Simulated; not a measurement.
Values are calculated unless marked as measured or tabulated.
Task: Neutral neptunium: order these configurations by energy. Level of theory: scalar-relativistic Kohn-Sham, LDA (Slater exchange, Perdew-Wang correlation), spin-polarised, spherical densities, finite nucleus; Fermi nuclear charge, rms radius of each element as measured or else 0.836 A^(1/3) + 0.57 fm (a radial shooting solver on a logarithmic mesh with Libxc functionals). Open shells are filled with parallel spins first. [Rn] 5f4 6d1 7s1 7p1; [Rn] 5f4 6d1 7s2; [Rn] 5f4 6d2 7s1; [Rn] 5f4 7s2 7p1; [Rn] 5f5 6d1 7s1; [Rn] 5f5 7s1 7p1; [Rn] 5f5 7s2.

Result: From the lowest, in eV above it: [Rn] 5f5 7s2 0.000; [Rn] 5f4 6d1 7s2 1.424; [Rn] 5f5 6d1 7s1 1.555; [Rn] 5f5 7s1 7p1 2.351; [Rn] 5f4 6d2 7s1 2.445; [Rn] 5f4 7s2 7p1 3.277; [Rn] 5f4 6d1 7s1 7p1 3.904.

Run times: 7 timed runs behind this needed 0.29 to 4.3 s of wall time each (median 0.32 s), on one thread (processor not recorded).
